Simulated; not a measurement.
Species: the silicon ion Si13+. Configuration: 1s1. Method: scalar-relativistic Kohn-Sham, revPBE, spin-polarised, spherical densities, finite nucleus; open shells are filled with parallel spins first; Fermi nuclear charge, rms radius 3.1224 fm; computed with a radial shooting solver on a logarithmic mesh with Libxc functionals.

Unscreened Slater integrals over Kohn-Sham orbitals (eV). They are taken over the spin-up orbitals. Empty in this configuration: 2p.

\begin{tabular}{lr}
integral & value \\ \hline
F0(1s,1s) & 238.76 \\
F0(1s,2p) & 90.520 \\
G1(1s,2p) & 18.391 \\
F0(2p,2p) & 67.513 \\
F2(2p,2p) & 32.599 \\
\end{tabular}

Run time: the calculation behind this took 0.05 s on one thread (processor not recorded).
